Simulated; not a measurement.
Ds, 110 electrons, occupied as [Rn] 5f14 6d9 7s1 (a chosen configuration; the ground configuration is not known).

Method: non-relativistic Kohn-Sham, exchange-only r2SCAN, spin-polarised, spherical densities, point nucleus; open shells are filled with parallel spins first (spin-orbit coupling, left out, can overturn this in heavy ions); meta-GGA in the generalised Kohn-Sham scheme; relativity is left out, which matters for an element this heavy; computed with a radial shooting solver on a logarithmic mesh with Libxc functionals.

Energy parts (eV):
part                   energy
total             -1067328.04
kinetic            1067328.05
electron-nucleus  -2531257.50
Hartree             412298.31
exchange            -15696.90

Orbitals (lengths in bohr, moments of r in powers of bohr):
orbital  occ.  eigenvalue (eV)      <r>      <r^2>
1s up       1        -145709.9  0.01373  0.0002518
1s down     1        -145709.9  0.01373  0.0002518
2s up       1        -26246.29  0.05709   0.003816
2s down     1        -26246.23  0.05709   0.003816
2p up       3        -25534.76  0.04805   0.002789
2p down     3        -25534.72  0.04805   0.002789
3s up       1        -7035.414   0.1402    0.02237
3s down     1        -7035.400   0.1402    0.02237
3p up       3        -6674.271   0.1324    0.02024
3p down     3        -6674.257   0.1324    0.02024
3d up       5        -5999.734   0.1140    0.01508
3d down     5        -5999.703   0.1140    0.01508
4s up       1        -1964.137   0.2896    0.09426
4s down     1        -1964.119   0.2896    0.09425
4p up       3        -1786.363   0.2867    0.09302
4p down     3        -1786.339   0.2867    0.09302
4d up       5        -1452.722   0.2782    0.08866
4d down     5        -1452.685   0.2782    0.08865
4f up       7        -984.3319   0.2570    0.07596
4f down     7        -984.2941   0.2570    0.07596
5s up       1        -470.2225   0.5702     0.3624
5s down     1        -470.1451   0.5702     0.3624
5p up       3        -392.6058   0.5845     0.3824
5p down     3        -392.5290   0.5845     0.3824
5d up       5        -251.9945   0.6193     0.4335
5d down     5        -251.9107   0.6192     0.4334
5f up       7         -74.0901   0.7185     0.6001
5f down     7         -73.9535   0.7179     0.5988
6s up       1         -69.2127    1.227      1.679
6s down     1         -68.6076    1.225      1.671
6p up       3         -44.6275    1.342      2.021
6p down     3         -43.9346    1.338      2.006
6d up       5          -7.4796    1.859      4.088
6d down     4          -6.4675    1.828      3.928
7s up       1          -3.5847    3.837      16.90
7s down     0          -1.7664    4.036      19.20

The highest occupied level is 7s up at -3.585 eV. The spin density at the nucleus is 13.13 e/bohr^3 (1s 0.05, 2s -0.05, 3s -0.07, 4s 0.05, 5s 0.26, 6s -1.17, 7s 14.06). Summed over all electrons, <r^2> = 87.27 bohr^2, which gives a Langevin (diamagnetic) susceptibility term of -69.1 x 10^-6 cm^3/mol. Spin moment in Bohr magnetons: 2. The electron density at the nucleus is 9.663e+05 e/bohr^3. The density falls to 0.001 e/bohr^3 at r = 4.66 bohr.

Timing: the calculation behind this took 0.25 s (wall time) on one thread (processor not recorded).
